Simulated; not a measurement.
Relaxation of Al2(mu-Br)2Br4 (intended: bonds 8 Al–Br; every atom displaced at random, sigma 0.10 A; pre-relaxed with GFN2-xTB). Method: PBE0/def2-SVP, restricted.

Input:
```yaml
crystal:
  periodic: [false, false, false]
  atoms:
    - { symbol: Al, position_ang: [-0.074753, 1.292283, -1.175032] }
    - { symbol: Al, position_ang: [0.075987, -1.291162, 1.176285] }
    - { symbol: Br, position_ang: [-1.625151, 0.388154, 0.53077] }
    - { symbol: Br, position_ang: [0.556073, 3.309066, -0.438604] }
    - { symbol: Br, position_ang: [-0.800095, 0.616833, -3.181814] }
    - { symbol: Br, position_ang: [1.650811, -0.341665, -0.481302] }
    - { symbol: Br, position_ang: [0.870279, -0.721518, 3.189252] }
    - { symbol: Br, position_ang: [-0.653118, -3.251926, 0.380515] }
basis:
  gaussian: { orbitals: def2-SVP }
hamiltonian:
  xc: pbe0
magnetization:
  spin_polarized: false
relax:
  f_tol: 0.004
  max_steps: 150
  escape_saddle: false
```

Output:

```
[...]
the calculation of the forces begins
reference -433374.38194543 eV, -15926.2147847879 hartree; 118, 118 occupied and 110, 110 virtual orbitals, 2328 factors
relax step   2: F+E_penalty+E_count = -433374.38191043 eV  Δ(F+E_penalty+E_count) = -5.818e-2 eV  max|allowed force component| = 4.260e-1 eV/Å  Δτ_max = 0.1194 Å  (28 SCF iters, accepted)
these checks for a lower state are left out or cut short: starts, cluster_reference, orbital_swaps, neighbouring_geometries, increment
integrals: 0.36 GiB planned
2328 factors; integrals over basis functions are off by at most 2.7e-4 eV
mean field: 3.45 GiB planned
mean field -433374.42347175 eV, -15926.2163108521 hartree, gradient 5.3e-5 eV, S^2 0.000000; 0 other end points of the search recorded, 0 dependent functions left out
the calculation of the forces begins
reference -433374.42350686 eV, -15926.2163121424 hartree; 118, 118 occupied and 110, 110 virtual orbitals, 2328 factors
relax step   3: F+E_penalty+E_count = -433374.42347175 eV  Δ(F+E_penalty+E_count) = -4.156e-2 eV  max|allowed force component| = 3.944e-2 eV/Å  Δτ_max = 0.0660 Å  (24 SCF iters, accepted)
these checks for a lower state are left out or cut short: starts, cluster_reference, orbital_swaps, neighbouring_geometries, increment
integrals: 0.36 GiB planned
2328 factors; integrals over basis functions are off by at most 2.7e-4 eV
mean field: 3.45 GiB planned
mean field -433374.42595333 eV, -15926.2164020486 hartree, gradient 4.1e-5 eV, S^2 0.000000; 0 other end points of the search recorded, 0 dependent functions left out
the calculation of the forces begins
reference -433374.42598846 eV, -15926.2164033396 hartree; 118, 118 occupied and 110, 110 virtual orbitals, 2328 factors
relax step   4: F+E_penalty+E_count = -433374.42595333 eV  Δ(F+E_penalty+E_count) = -2.482e-3 eV  max|allowed force component| = 1.719e-2 eV/Å  Δτ_max = 0.0394 Å  (24 SCF iters, accepted)
these checks for a lower state are left out or cut short: starts, cluster_reference, orbital_swaps, neighbouring_geometries, increment
integrals: 0.36 GiB planned
2328 factors; integrals over basis functions are off by at most 2.7e-4 eV
mean field: 3.45 GiB planned
mean field evaluation 32: about -433374.4168 eV, gradient 7.0e-1 eV
mean field -433374.42611103 eV, -15926.2164078437 hartree, gradient 3.8e-5 eV, S^2 0.000000; 0 other end points of the search recorded, 0 dependent functions left out
the calculation of the forces begins
reference -433374.42614618 eV, -15926.2164091354 hartree; 118, 118 occupied and 110, 110 virtual orbitals, 2328 factors
relax step   5: F+E_penalty+E_count = -433374.42611103 eV  Δ(F+E_penalty+E_count) = -1.577e-4 eV  max|allowed force component| = 1.294e-2 eV/Å  Δτ_max = 0.0147 Å  (26 SCF iters, accepted)
these checks for a lower state are left out or cut short: starts, cluster_reference, orbital_swaps, neighbouring_geometries, increment
integrals: 0.36 GiB planned
2328 factors; integrals over basis functions are off by at most 2.7e-4 eV
mean field: 3.45 GiB planned
mean field -433374.42615750 eV, -15926.2164095516 hartree, gradient 7.5e-6 eV, S^2 0.000000; 0 other end points of the search recorded, 0 dependent functions left out
the calculation of the forces begins
reference -433374.42619264 eV, -15926.2164108431 hartree; 118, 118 occupied and 110, 110 virtual orbitals, 2328 factors
relax step   6: F+E_penalty+E_count = -433374.42615750 eV  Δ(F+E_penalty+E_count) = -4.647e-5 eV  max|allowed force component| = 5.582e-4 eV/Å  Δτ_max = 0.0071 Å  (24 SCF iters, accepted)
these checks for a lower state are left out or cut short: starts, cluster_reference, orbital_swaps, neighbouring_geometries, increment
integrals: 0.36 GiB planned
2328 factors; integrals over basis functions are off by at most 2.7e-4 eV
mean field: 3.45 GiB planned
mean field -433374.42617221 eV, -15926.2164100923 hartree, gradient 9.4e-6 eV, S^2 0.000000; 0 other end points of the search recorded, 0 dependent functions left out
the calculation of the forces begins
reference -433374.42620736 eV, -15926.2164113838 hartree; 118, 118 occupied and 110, 110 virtual orbitals, 2328 factors
relax step   7: F+E_penalty+E_count = -433374.42617221 eV  Δ(F+E_penalty+E_count) = -1.471e-5 eV  max|allowed force component| = 3.967e-3 eV/Å  Δτ_max = 0.0061 Å  (22 SCF iters, accepted)
these checks for a lower state are left out or cut short: starts, cluster_reference, orbital_swaps, neighbouring_geometries, increment
integrals: 0.36 GiB planned
2328 factors; integrals over basis functions are off by at most 2.7e-4 eV
mean field: 3.45 GiB planned
mean field -433374.42618626 eV, -15926.2164106087 hartree, gradient 3.9e-5 eV, S^2 0.000000; 0 other end points of the search recorded, 0 dependent functions left out
the calculation of the forces begins
reference -433374.42622141 eV, -15926.2164119001 hartree; 118, 118 occupied and 110, 110 virtual orbitals, 2328 factors
relax step   8: F+E_penalty+E_count = -433374.42618626 eV  Δ(F+E_penalty+E_count) = -1.405e-5 eV  max|allowed force component| = 5.050e-3 eV/Å  Δτ_max = 0.0091 Å  (26 SCF iters, accepted)
these checks for a lower state are left out or cut short: starts, cluster_reference, orbital_swaps, neighbouring_geometries, increment
integrals: 0.36 GiB planned
2328 factors; integrals over basis functions are off by at most 2.7e-4 eV
mean field: 3.45 GiB planned
mean field -433374.42619256 eV, -15926.2164108400 hartree, gradient 1.2e-5 eV, S^2 0.000000; 0 other end points of the search recorded, 0 dependent functions left out
the calculation of the forces begins
reference -433374.42622770 eV, -15926.2164121315 hartree; 118, 118 occupied and 110, 110 virtual orbitals, 2328 factors
relax step   9: F+E_penalty+E_count = -433374.42619256 eV  Δ(F+E_penalty+E_count) = -6.296e-6 eV  max|allowed force component| = 2.410e-3 eV/Å  Δτ_max = 0.0074 Å  (23 SCF iters, accepted)
these checks for a lower state are left out or cut short: starts, cluster_reference, orbital_swaps, neighbouring_geometries, increment
integrals: 0.36 GiB planned
2328 factors; integrals over basis functions are off by at most 2.7e-4 eV
mean field: 3.46 GiB planned
mean field evaluation 64: about -433374.4262 eV, gradient 7.5e-6 eV
mean field -433374.42616796 eV, -15926.2164099358 hartree, gradient 7.5e-6 eV, S^2 0.000000; 0 other end points of the search recorded, 0 dependent functions left out
the calculation of the forces begins
reference -433374.42620310 eV, -15926.2164112273 hartree; 118, 118 occupied and 110, 110 virtual orbitals, 2328 factors
relax step  10: F+E_penalty+E_count = -433374.42616796 eV  Δ(F+E_penalty+E_count) = +2.460e-5 eV  max|allowed force component| = 4.066e-3 eV/Å  Δτ_max = 0.0073 Å  (23 SCF iters, rejected (line search))
these checks for a lower state are left out or cut short: starts, cluster_reference, orbital_swaps, neighbouring_geometries, increment
integrals: 0.36 GiB planned
2328 factors; integrals over basis functions are off by at most 2.7e-4 eV
mean field: 3.45 GiB planned
mean field -433374.42619411 eV, -15926.2164108970 hartree, gradient 1.3e-5 eV, S^2 0.000000; 0 other end points of the search recorded, 0 dependent functions left out
the calculation of the forces begins
reference -433374.42622925 eV, -15926.2164121884 hartree; 118, 118 occupied and 110, 110 virtual orbitals, 2328 factors
relax step  11: F+E_penalty+E_count = -433374.42619411 eV  Δ(F+E_penalty+E_count) = -1.548e-6 eV  max|allowed force component| = 5.159e-4 eV/Å  Δτ_max = 0.0009 Å  (19 SCF iters, accepted)
integrals: 0.36 GiB planned
2328 factors; integrals over basis functions are off by at most 2.7e-4 eV
mean field: 3.45 GiB planned
mean field -433374.42619411 eV, -15926.2164108970 hartree, gradient 1.3e-5 eV, S^2 0.000000; 1 other end points of the search recorded, 0 dependent functions left out
the calculation of the forces begins
reference -433374.42622925 eV, -15926.2164121884 hartree; 118, 118 occupied and 110, 110 virtual orbitals, 2328 factors
Total energy: -433374.42622925 eV, -15926.2164121884 hartree
Atom 0 at    -0.073023     1.246380    -1.134391 Å, force     0.000005     0.000165    -0.000455 eV/Å
Atom 1 at     0.072958    -1.246339     1.134449 Å, force     0.000179    -0.000516     0.000052 eV/Å
Atom 2 at    -1.652802     0.367963     0.510655 Å, force     0.000326     0.000099    -0.000066 eV/Å
Atom 3 at     0.571951     3.308370    -0.534441 Å, force    -0.000195     0.000074    -0.000132 eV/Å
Atom 4 at    -0.812315     0.798699    -3.203401 Å, force     0.000039     0.000265     0.000016 eV/Å
Atom 5 at     1.652539    -0.368276    -0.510975 Å, force    -0.000255     0.000086     0.000249 eV/Å
Atom 6 at     0.812197    -0.798128     3.203354 Å, force    -0.000047    -0.000189     0.000013 eV/Å
Atom 7 at    -0.571472    -3.308603     0.534821 Å, force    -0.000052     0.000016     0.000323 eV/Å
Dipole moment:    -0.000088    -0.000000     0.000014 e Å
```

Vibrations at the relaxed geometry, end of the output:

```
Total energy: -433374.42621820 eV, -15926.2164117821 hartree
Atom 0 at    -0.073023     1.246380    -1.134391 Å, force     0.000003     0.000157    -0.000446 eV/Å
Atom 1 at     0.072958    -1.246339     1.134448 Å, force     0.000182    -0.000508     0.000044 eV/Å
Atom 2 at    -1.652802     0.367963     0.510655 Å, force     0.000328     0.000100    -0.000067 eV/Å
Atom 3 at     0.571951     3.308370    -0.534441 Å, force    -0.000195     0.000080    -0.000137 eV/Å
Atom 4 at    -0.812315     0.798699    -3.203401 Å, force     0.000039     0.000270     0.000010 eV/Å
Atom 5 at     1.652540    -0.368277    -0.510975 Å, force    -0.000257     0.000086     0.000250 eV/Å
Atom 6 at     0.812197    -0.798128     3.203354 Å, force    -0.000048    -0.000195     0.000018 eV/Å
Atom 7 at    -0.571472    -3.308603     0.534821 Å, force    -0.000053     0.000009     0.000328 eV/Å
Dipole moment:    -0.000088    -0.000000     0.000014 e Å
Vibrations: 9.65 39.26 56.61 69.83 77.57 83.27 87.24 106.21 110.72 137.83 200.04 207.02 223.05 356.46 387.88 427.03 510.66 517.73 cm⁻¹, zero-point energy 0.223671 eV
```

Outcome: the intended bonds are there; very flat minimum (lowest mode 10 cm⁻¹; its symmetry is not resolved). Bonds are judged by distance (1.2 times the sum of covalent radii, 1.32 for bridging hydrogen, 1.5 where pieces are held stiffly; atoms across a flat four-ring of two O, N, S or halogen bridges, and doubly bridged s-block atoms, are not joined).
